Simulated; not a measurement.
Q: Coulomb parameter of the 4d shell of neutral palladium in the model configuration [Kr] 4d9 5s1, as a second difference U = [E(n + 0.25) + E(n - 0.25) - 2 E(n)] / (0.25)^2 with all orbitals relaxed. "Bare": the charge of the atom changes with n. "Screened": the 5s shell takes up the change at fixed total charge, which measures U(4d,4d) + U(5s,5s) - 2 U(4d,5s). Calculated with a radial shooting solver on a logarithmic mesh with Libxc functionals: Dirac Kohn-Sham, PBE, spin-unpolarised, spherical densities, point nucleus; open shells are shared between the two j in proportion to 2j + 1. Estimate both.

A: U(bare) = 10.041 eV, U(screened by 5s) = 1.775 eV. The step up makes a negative ion, whose loosely bound charge lowers the bare value.

Cost: 5 timed runs behind this took 0.17 to 0.19 s of wall time each (median 0.17 s), on one thread (processor not recorded).
